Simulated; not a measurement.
Q: The dubnium ion Db2+, 103 electrons, occupied as [Rn] 5f14 6d2 7s1 (the NIST ground configuration). Calculated with a radial shooting solver on a logarithmic mesh with Libxc functionals: scalar-relativistic Kohn-Sham, SCAN, spin-polarised, spherical densities, finite nucleus; open shells are filled with parallel spins first (spin-orbit coupling, left out, can overturn this in heavy ions); meta-GGA in the generalised Kohn-Sham scheme; Fermi nuclear charge, rms radius 5.96 fm (estimated from 0.836 A^(1/3) + 0.57 fm). Some entries of the table are withheld. Estimate them.

orbital,occ.,eigenvalue (hartree),<1/r> (bohr^-1)
1s up,1,-5946.263,159.7
1s down,1,-5946.262,159.7
2s up,1,-1175.643,37.76
2s down,1,-1175.641,37.76
2p up,3,-921.3423,28.73
2p down,3,-921.3408,28.73
3s up,1,-310.1534,13.67
3s down,1,-310.1531,13.67
3p up,3,-241.3802,11.20
3p down,3,-241.3798,11.20
3d up,5,-193.5681,10.19
3d down,5,-193.5671,10.19
4s up,1,-85.86917,5.985
4s down,1,-85.86739,5.985
4p up,3,-63.49919,5.045
4p down,3,-63.49777,5.045
4d up,5,-45.19139,4.534
4d down,5,-45.18948,4.534
4f up,7,-27.33862,4.185
4f down,7,-27.33662,4.185
5s up,1,-21.09636,2.790
5s down,1,-21.09303,2.790
5p up,3,-13.84368,2.344
5p down,3,-13.84199,2.343
5d up,5,-7.39558,1.986
5d down,5,-7.39343,1.986
6s up,1,(1),1.196
6s down,1,(2),1.201
6p up,3,-2.01844,0.9071
6p down,3,-1.97452,0.9192
5f up,7,-1.51688,1.465
5f down,7,-1.50576,1.473
7s up,1,-0.80888,0.4682
6d up,2,-0.73025,0.5867

A: 
(1) 6s up eigenvalue (hartree): -3.70655
(2) 6s down eigenvalue (hartree): -3.68512

The run behind this took 0.35 s (wall time) on one thread (processor not recorded).
